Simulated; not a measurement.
The radium ion Ra3+, configuration [Hg] 6p5. Method: scalar-relativistic Kohn-Sham, BLYP, spin-polarised, spherical densities, point nucleus; open shells are filled with parallel spins first (spin-orbit coupling, left out, can overturn this in heavy ions); computed with a radial shooting solver on a logarithmic mesh with Libxc functionals.

Normalised radial functions P(r) = r R(r), r in bohr:

r	5d down	6s up	6s down
0.0006572	0.0000	0.0412	0.0414
0.0007651	0.0000	0.0457	0.0459
0.0008836	0.0000	0.0504	0.0506
0.001029	0.0000	0.0557	0.0560
0.001188	0.0000	0.0611	0.0614
0.001383	0.0000	0.0672	0.0675
0.001597	0.0001	0.0733	0.0736
0.001859	0.0001	0.0799	0.0803
0.002147	0.0001	0.0863	0.0868
0.0025	0.0002	0.0931	0.0936
0.002887	0.0003	0.0993	0.0998
0.003361	0.0005	0.1054	0.1059
0.003882	0.0007	0.1104	0.1109
0.004519	0.0010	0.1144	0.1149
0.005219	0.0015	0.1165	0.1170
0.006075	0.0023	0.1163	0.1168
0.007016	0.0033	0.1131	0.1137
0.008168	0.0049	0.1059	0.1064
0.009433	0.0071	0.0947	0.0952
0.01098	0.0105	0.0775	0.0779
0.01268	0.0150	0.0557	0.0559
0.01476	0.0218	0.0266	0.0267
0.01705	0.0308	-0.0062	-0.0063
0.01985	0.0440	-0.0452	-0.0454
0.02293	0.0609	-0.0839	-0.0843
0.02669	0.0847	-0.1231	-0.1237
0.03082	0.1139	-0.1539	-0.1547
0.03588	0.1529	-0.1738	-0.1746
0.04144	0.1976	-0.1746	-0.1754
0.04824	0.2522	-0.1509	-0.1516
0.05572	0.3081	-0.1024	-0.1028
0.06486	0.3657	-0.0257	-0.0258
0.07491	0.4107	0.0628	0.0631
0.0872	0.4358	0.1566	0.1574
0.1007	0.4249	0.2245	0.2256
0.1172	0.3631	0.2493	0.2505
0.1354	0.2486	0.2110	0.2119
0.1576	0.0705	0.1016	0.1021
0.182	-0.1366	-0.0493	-0.0496
0.2119	-0.3615	-0.2156	-0.2167
0.2448	-0.5357	-0.3262	-0.3278
0.2849	-0.6267	-0.3406	-0.3421
0.3291	-0.5869	-0.2339	-0.2349
0.3831	-0.3978	-0.0145	-0.0144
0.4424	-0.0985	0.2332	0.2345
0.515	0.2897	0.4448	0.4469
0.5948	0.6562	0.5178	0.5200
0.6925	0.9653	0.4144	0.4158
0.7997	1.1317	0.1583	0.1581
0.931	1.1533	-0.2082	-0.2103
1.075	1.0457	-0.5531	-0.5565
1.252	0.8443	-0.8223	-0.8256
1.446	0.6231	-0.9373	-0.9387
1.683	0.4058	-0.9056	-0.9044
1.944	0.2424	-0.7646	-0.7618
2.263	0.1242	-0.5582	-0.5557
2.613	0.0578	-0.3638	-0.3626
3.042	0.0220	-0.2005	-0.2005
3.513	0.0074	-0.0983	-0.0989
4.09	0.0019	-0.0389	-0.0395
4.723	0.0004	-0.0133	-0.0136
5.499	0.0001	-0.0034	-0.0035
6.35	0.0000	-0.0007	-0.0008

5d down: eigenvalue -93.207 eV, 2 radial nodes at r = 0.166, 0.461 bohr, <r> = 0.993 bohr, 90 % of the charge inside 1.45 bohr. 6s up: eigenvalue -58.511 eV, 5 radial nodes at r = 0.0166, 0.0677, 0.174, 0.386, 0.856 bohr, <r> = 1.65 bohr, 90 % of the charge inside 2.34 bohr. 6s down: eigenvalue -57.874 eV, 5 radial nodes at r = 0.0166, 0.0677, 0.174, 0.386, 0.856 bohr, <r> = 1.64 bohr, 90 % of the charge inside 2.33 bohr.

Run time: the run behind this took 0.35 s of wall time on one thread (processor not recorded).
